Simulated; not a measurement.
A set of 12 reactions (group exchange), with CCSD(T)/CBS values in kJ/mol:

```csv
reaction,ΔE
`C[O][Sb]([F])[SiH3]` + `C1[SiH2]O[SiH2]1` → `[SiH3][SiH]1C[SiH2]O1` + `C[O][SbH][F]`,21.1
`[CH3][SnH]([F])[I]` + `C#CCCC` → `C#[C][SnH]([CH3])[F]` + `CCCI`,116.4
`N[SiH]([SiH3])[InH2]` + `FCS` → `N[SiH]([SiH3])S` + `F[CH2][InH2]`,-47.0
`C[Te]CO` + `[CH3][ZnH]` → `[CH3][Zn][Te]C` + CH₃OH,-144.7
`[Cl][GeH2][S][GeH3]` + `BNC` → `CN[BH][GeH3]` + `[SH][GeH2][Cl]`,57.0
`FC[CH2][GeH3]` + `C/C=C\F` → `F/C=[CH]/[GeH3]` + `CCCF`,-2.6
`[Cl][GeH2][S][GeH3]` + `[Cl][GeH3]` → `[Cl][GeH2][GeH2][Cl]` + `[SH][GeH3]`,29.1
`C[Te]CO` + `F[SiH3]` → `OC[Te][SiH2]F` + CH₄,-95.6
`C=N[SiH](O)[SiH3]` + `CC(O)[O][AlH2]` → `O[SiH]([SiH3])[O][AlH2]` + `C=NC(C)O`,-99.7
`C[O][Sb]([F])[SiH3]` + SiH₄ → `[F][Sb]([SiH3])[SiH3]` + CH₃OH,-3.7
`C[NH][AlH][SiH3]` + `CCC(=N)F` → `C[NH][AlH][F]` + `CCC(=N)[SiH3]`,-190.2
`[Cl][GeH2][S][GeH3]` + `F[SiH2]Cl` → `F[SiH](Cl)[GeH2][Cl]` + `[SH][GeH3]`,55.1
```

Program: an electronic-structure code. Geometries: PBE0-D4/def2-TZVP. ΔE: electronic, gas phase. CCSD(T)/CBS is the MP2 limit (def2-TZVPP, def2-QZVPP) plus CCSD(T) − MP2 in def2-TZVPP, frozen cores. This one scheme is used for every species. Double bonds are as drawn, so ΔE can hold a change between cis and trans. Functionals use def2-TZVPP. B3LYP here is the variant with VWN-RPA as its local correlation; programs differ in this. Elements past krypton have def2 core potentials. For Ge, I, In, Sb, Sn, Te outer-core shells are correlated without core-valence functions, which leaves a few kJ/mol of doubt a bond. Scalar relativity is left out up to krypton. One conformer a species, not always the lowest.

Q: Give the mean, mean absolute and largest difference (level minus CCSD(T)/CBS, kJ/mol) for: PBE-D4, ωB97X-V, ωB97M-V, PBE, r2SCAN, PBE0, B3LYP, HF/def2-TZVPP, MP2/def2-TZVPP, SCS-MP2/def2-TZVPP, CCSD/def2-TZVPP, CCSD(T)/def2-TZVPP, HF/CBS(def2), MP2/CBS(def2). (An estimate is asked.)

A: Computed: 
| level | mean | mean absolute | largest |
| --- | --- | --- | --- |
| PBE-D4 | 3.4 | 11.9 | 38.1 |
| ωB97X-V | 2.9 | 4.7 | 19.7 |
| ωB97M-V | 2.0 | 3.6 | 9.9 |
| PBE | 3.2 | 12.3 | 41.3 |
| r2SCAN | 2.9 | 6.8 | 24.2 |
| PBE0 | 1.8 | 9.8 | 33.7 |
| B3LYP | 2.0 | 6.2 | 17.7 |
| HF/def2-TZVPP | 1.5 | 7.4 | -24.3 |
| MP2/def2-TZVPP | 0.6 | 4.3 | 9.6 |
| SCS-MP2/def2-TZVPP | 1.2 | 5.2 | -9.2 |
| CCSD/def2-TZVPP | -0.3 | 2.8 | -6.3 |
| CCSD(T)/def2-TZVPP | 0.4 | 3.5 | -10.9 |
| HF/CBS(def2) | 1.4 | 7.7 | -24.4 |
| MP2/CBS(def2) | 0.2 | 5.4 | -16.4 |

The largest T1 diagnostic in the set is 0.015, for `C[O][Sb]([F])[SiH3]` (customary mark 0.02).

CCSD(T)/CBS is a level of theory with its own doubt, and the functionals carry their triple-zeta basis error, so these figures describe this set and don't rank the functionals.

Wall-clock times of runs on species here (5 to 14 atoms): PBE-D4/def2-TZVPP single point (42 runs), 0.3 to 4 s each on 2 to 4 threads; wB97X-V/def2-TZVPP single point (42 runs), 0.75 to 14 s each on 2 to 4 threads; wB97M-V/def2-TZVPP single point (42 runs), 0.9 to 22 s each on 2 to 4 threads; CCSD(T)/def2-QZVPP single point (5 runs), 4.8 to 87 s each on 2 threads, plus one NVIDIA H100 GPU for one of the runs; PBE0-D4/def2-TZVP relaxation (42 runs), 0.85 s to 2.6 min each on 2 to 4 threads; PBE0-D4/def2-TZVP vibrational analysis (35 runs), 1.7 s to 6 min each on 2 to 4 threads. They ran on various AMD EPYC, Arm Neoverse and Intel Xeon processors (where recorded). Some hosts and some GPUs were shared, so the times are rough. The program was a development build.
